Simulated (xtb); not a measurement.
xtb input (GFN1-xTB):

```bash
xtb mol.xyz --gfn 1 --sp --chrg 0 --uhf 0
```
mol.xyz:
```
15

Si     2.31820673    -0.24372858    -0.15199362
C      0.46064720    -0.05252306    -0.04622805
C     -0.35642318    -1.13685233     0.29230386
C     -1.73380449    -0.99006610     0.40072499
C     -2.32090975     0.24834698     0.16939973
C     -1.52646921     1.33675440    -0.17161267
C     -0.14960446     1.18507001    -0.27880943
H      2.86564966     0.70750620    -1.14817269
H      2.65820415    -1.63136812    -0.54650366
H      2.96318098     0.03575153     1.15487164
H      0.08526856    -2.11066926     0.46941611
H     -2.34899532    -1.84172112     0.66209730
H     -3.39416584     0.36400025     0.25079981
H     -1.97977188     2.30223826    -0.35721635
H      0.45511873     2.04208310    -0.55205208
```

Output:

```
           -------------------------------------------------
          |                Calculation Setup                |
           -------------------------------------------------

           -------------------------------------------------
          |                 G F N 1 - x T B                 |
           -------------------------------------------------

        Reference                      10.1021/acs.jctc.7b00118
      * Hamiltonian:
        H0-scaling (s, p, d)           1.850000    2.250000    2.000000
        zeta-weighting                 0.000000
      * Dispersion:
        s8                             2.400000
        a1                             0.630000
        a2                             5.000000
        s9                             0.000000
      * Repulsion:
        kExp                           1.500000
        rExp                           1.000000
      * Coulomb:
        alpha                          2.000000
        third order                    atomic
        anisotropic                    false
      * Halogen bond correction:
        rad-scale                      1.300000
        damping                        0.440000

          ...................................................
          :                      SETUP                      :
          :.................................................:
          :  # basis functions                  50          :
          :  # atomic orbitals                  49          :
          :  # shells                           31          :
          :  # electrons                        36          :
          :  # halogen bonds                     0          :
          :  max. iterations                   250          :
          :  Hamiltonian                  GFN1-xTB          :
          :  restarted?                      false          :
          :  GBSA solvation                  false          :
          :  PC potential                    false          :
          :  electronic temp.          300.0000000     K    :
          :  accuracy                    1.0000000          :
          :  -> integral cutoff          0.2500000E+02      :
          :  -> integral neglect         0.1000000E-07      :
          :  -> SCF convergence          0.1000000E-05 Eh   :
          :  -> wf. convergence          0.2000000E-04 e    :
          :  Broyden damping             0.4000000          :
          :  net charge                          0          :
          :  unpaired electrons                  0          :
          ...................................................

 iter      E             dE          RMSdq      gap      omega  full diag
   1    -19.0953023 -0.190953E+02  0.883E+00    4.08       0.0  T
   2    -19.1335908 -0.382885E-01  0.530E+00    4.31       1.0  T
   3    -19.1337513 -0.160436E-03  0.548E-01    4.20       1.0  T
   4    -19.1360510 -0.229977E-02  0.103E-01    4.24       1.0  T
   5    -19.1361538 -0.102773E-03  0.145E-02    4.24       1.8  T
   6    -19.1361568 -0.293705E-05  0.685E-03    4.25       3.8  T
   7    -19.1361568 -0.496687E-07  0.175E-03    4.25      14.7  T
   8    -19.1361568 -0.326353E-07  0.489E-04    4.25      52.8  T
   9    -19.1361568 -0.258536E-08  0.979E-05    4.25     263.7  T
  10    -19.1361568 -0.751434E-10  0.143E-05    4.25    1805.1  T

   *** convergence criteria satisfied after 10 iterations ***

         #    Occupation            Energy/Eh            Energy/eV
      -------------------------------------------------------------
         1        2.0000           -0.6708456             -18.2546
       ...           ...                  ...                  ...
        12        2.0000           -0.5030879             -13.6897
        13        2.0000           -0.4714582             -12.8290
        14        2.0000           -0.4711808             -12.8215
        15        2.0000           -0.4672786             -12.7153
        16        2.0000           -0.4410376             -12.0012
        17        2.0000           -0.4408844             -11.9971
        18        2.0000           -0.4379394             -11.9169 (HOMO)
        19                         -0.2818215              -7.6688 (LUMO)
        20                         -0.2649301              -7.2091
        21                         -0.1947373              -5.2991
        22                         -0.1796083              -4.8874
        23                         -0.1750888              -4.7644
       ...                                ...                  ...
        49                          1.2958752              35.2626
      -------------------------------------------------------------
                  HL-Gap            0.1561179 Eh            4.2482 eV
             Fermi-level           -0.3598804 Eh           -9.7928 eV

 SCC (total)                   0 d,  0 h,  0 min,  0.013 sec
 SCC setup                      ...        0 min,  0.000 sec (  0.721%)
 Dispersion                     ...        0 min,  0.000 sec (  0.470%)
 classical contributions        ...        0 min,  0.000 sec (  0.186%)
 integral evaluation            ...        0 min,  0.003 sec ( 24.572%)
 iterations                     ...        0 min,  0.003 sec ( 24.931%)
 molecular gradient             ...        0 min,  0.006 sec ( 48.073%)
 printout                       ...        0 min,  0.000 sec (  0.969%)

         :::::::::::::::::::::::::::::::::::::::::::::::::::::
         ::                     SUMMARY                     ::
         :::::::::::::::::::::::::::::::::::::::::::::::::::::
         :: total energy             -18.831254837807 Eh    ::
         :: gradient norm              0.027595979278 Eh/a0 ::
         :: HOMO-LUMO gap              4.248184265357 eV    ::
         ::.................................................::
         :: SCC energy               -19.136156844986 Eh    ::
         :: -> electrostatic           0.004219207456 Eh    ::
         :: repulsion energy           0.311754358775 Eh    ::
         :: dispersion energy         -0.006852351596 Eh    ::
         :: halogen bond corr.         0.000000000000 Eh    ::
         :: add. restraining           0.000000000000 Eh    ::
         :: total charge               0.000000000000 e     ::
         :::::::::::::::::::::::::::::::::::::::::::::::::::::

           -------------------------------------------------
          |                Property Printout                |
           -------------------------------------------------

    * Orbital Energies and Occupations

         #    Occupation            Energy/Eh            Energy/eV
      -------------------------------------------------------------
         1        2.0000           -0.6708456             -18.2546
       ...           ...                  ...                  ...
         6        2.0000           -0.6030028             -16.4085
         7        2.0000           -0.5735958             -15.6083
         8        2.0000           -0.5395043             -14.6807
         9        2.0000           -0.5370459             -14.6138
        10        2.0000           -0.5271908             -14.3456
        11        2.0000           -0.5138679             -13.9831
        12        2.0000           -0.5030879             -13.6897
        13        2.0000           -0.4714582             -12.8290
        14        2.0000           -0.4711808             -12.8215
        15        2.0000           -0.4672786             -12.7153
        16        2.0000           -0.4410376             -12.0012
        17        2.0000           -0.4408844             -11.9971
        18        2.0000           -0.4379394             -11.9169 (HOMO)
        19                         -0.2818215              -7.6688 (LUMO)
        20                         -0.2649301              -7.2091
        21                         -0.1947373              -5.2991
        22                         -0.1796083              -4.8874
        23                         -0.1750888              -4.7644
        24                         -0.1443637              -3.9283
        25                         -0.1096153              -2.9828
        26                         -0.1041556              -2.8342
        27                         -0.0994855              -2.7071
        28                         -0.0872850              -2.3751
        29                         -0.0658857              -1.7928
       ...                                ...                  ...
        49                          1.2958752              35.2626
      -------------------------------------------------------------
                  HL-Gap            0.1561179 Eh            4.2482 eV
             Fermi-level           -0.3598804 Eh           -9.7928 eV

  Mulliken/CM5 charges         n(s)   n(p)   n(d)
     1Si    0.23336 -0.05328   1.310  1.933  0.523
     2C    -0.08896 -0.06236   1.099  2.990  0.000
     3C    -0.00384 -0.05347   1.064  2.940  0.000
     4C    -0.03090 -0.08673   1.059  2.972  0.000
     5C    -0.01767 -0.07361   1.061  2.957  0.000
     6C    -0.03089 -0.08671   1.059  2.972  0.000
     7C    -0.00384 -0.05347   1.064  2.940  0.000
     8H    -0.07155  0.00964   1.072  0.000  0.000
     9H    -0.07158  0.00962   1.072  0.000  0.000
    10H    -0.07059  0.01008   1.071  0.000  0.000
    11H     0.03185  0.08973   0.968  0.000  0.000
    12H     0.03090  0.08693   0.969  0.000  0.000
    13H     0.03095  0.08697   0.969  0.000  0.000
    14H     0.03090  0.08693   0.969  0.000  0.000
    15H     0.03184  0.08972   0.968  0.000  0.000

Wiberg/Mayer (AO) data.
largest (>0.10) Wiberg bond orders for each atom

 ---------------------------------------------------------------------------
     #   Z sym  total        # sym  WBO       # sym  WBO       # sym  WBO
 ---------------------------------------------------------------------------
     1  14 Si   4.075 --     2 C    1.051     9 H    0.933     8 H    0.933
                            10 H    0.932
     2   6 C    3.958 --     3 C    1.364     7 C    1.364     1 Si   1.051
                             5 C    0.102
     3   6 C    3.995 --     4 C    1.448     2 C    1.364    11 H    0.966
                             6 C    0.109
     4   6 C    3.996 --     3 C    1.448     5 C    1.436    12 H    0.973
                             7 C    0.109
     5   6 C    3.993 --     4 C    1.436     6 C    1.436    13 H    0.974
                             2 C    0.102
     6   6 C    3.996 --     7 C    1.449     5 C    1.436    14 H    0.973
                             3 C    0.109
     7   6 C    3.995 --     6 C    1.449     2 C    1.364    15 H    0.966
                             4 C    0.109
     8   1 H    0.989 --     1 Si   0.933
     9   1 H    0.989 --     1 Si   0.933
    10   1 H    0.989 --     1 Si   0.932
    11   1 H    1.003 --     3 C    0.966
    12   1 H    1.003 --     4 C    0.973
    13   1 H    1.003 --     5 C    0.974
    14   1 H    1.003 --     6 C    0.973
    15   1 H    1.003 --     7 C    0.966
 ---------------------------------------------------------------------------

Topologies differ in total number of bonds
Writing topology from bond orders to xtbtopo.mol

 dipole moment from electron density (au)
     X       Y       Z
  -0.5558   0.0648   0.0604  total (Debye):    1.431

           -------------------------------------------------
          | TOTAL ENERGY              -18.831254837807 Eh   |
          | GRADIENT NORM               0.027595979278 Eh/α |
          | HOMO-LUMO GAP               4.248184265357 eV   |
           -------------------------------------------------

------------------------------------------------------------------------
------------------------------------------------------------------------
 total:
Note: The following floating-point exceptions are signalling: IEEE_DENORMAL
normal termination of xtb
 SCF:
```
